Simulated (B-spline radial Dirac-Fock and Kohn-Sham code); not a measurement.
**Electron momentum distribution of Bk⁵⁷⁺: Compton profiles**

System: the Bk⁵⁷⁺ ion in the configuration 1s2 2s2 2p6 3s2 3p6 3d10 4s2 4p6 4d4.

The run's input, task.json:

```json
{"items": [{
  "Z": 97,
  "q": 57,
  "cfg": [[1, 0, 2], [2, 0, 2], [2, 1, 6], [3, 0, 2], [3, 1, 6], [3, 2, 10], [4, 0, 2], [4, 1, 6], [4, 2, 4]],
  "A": 247,
  "rrms": 5.8153,
  "do": ["scatter"],
  "s": [0.0, 0.05, 0.1, 0.15, 0.2, 0.25, 0.3, 0.35, 0.4, 0.45, 0.5, 0.6, 0.7, 0.8, 0.9, 1.0, 1.1, 1.2, 1.4, 1.6, 1.8, 2.0, 2.5, 3.0, 3.5, 4.0, 5.0, 6.0],
  "pz": [0, 0.1, 0.14, 0.2, 0.29, 0.42, 0.6, 0.86, 1.2, 1.8, 2.5, 3.6, 5.1, 7.4, 11.0, 15.0, 22.0, 31.0, 44.0, 63.0, 90.0],
  "hv_scatter": [1000, 2000, 17479.3, 30000, 50000, 100000, 200000, 1000000]
}]}
```

Run with: `python xray_run.py task.json out`

Calculated with a radial atomic solver, using the impulse approximation on relativistic Hartree-Fock (Dirac-Fock) wave functions, averaged over the configuration. pz is in atomic units of momentum; subshell profiles are per electron, for a selection of subshells; open shells are spread over both j values by their weights.

```
  pz   J total   J 2p3/2   J 3d5/2   J 4d3/2   J 4d5/2
   0     1.414    0.0143    0.0231    0.0458    0.0468
 0.6     1.410    0.0143    0.0231    0.0458    0.0468
0.86     1.406    0.0143    0.0231    0.0458    0.0468
 1.2     1.399    0.0143    0.0231    0.0458    0.0468
 1.8     1.379    0.0143    0.0231    0.0457    0.0468
 2.5     1.346    0.0143    0.0230    0.0457    0.0467
 3.6     1.272    0.0143    0.0230    0.0454    0.0463
 5.1     1.136    0.0143    0.0230    0.0434    0.0441
 7.4    0.8987    0.0142    0.0228    0.0349    0.0348
  11    0.6175    0.0139    0.0213    0.0152    0.0143
  15    0.4386    0.0132    0.0176   0.00424   0.00403
  22    0.2428    0.0110   0.00950   0.00273   0.00285
  31    0.1196   0.00740   0.00315   0.00150   0.00141
  44   0.05105   0.00342  0.000564  0.000333  0.000279
  63   0.01945  0.000969  5.65e-05  3.85e-05  2.78e-05
  90  0.007323  0.000180  3.89e-06  3.16e-06  1.86e-06
```

J(0) = 1.414. The 4p3/2 subshell gives the largest part, 18 %.

Mean momentum ⟨p⟩ by subshell (a.u.): 1s1/2 124, 2s1/2 43.9, 2p1/2 56.7, 2p3/2 44.0, 3s1/2 21.9, 3p1/2 26.0, 3p3/2 22.3, 3d3/2 26.6, 3d5/2 25.6, 4s1/2 13.2, 4p1/2 14.8, 4p3/2 13.4, 4d3/2 15.2, 4d5/2 14.8.
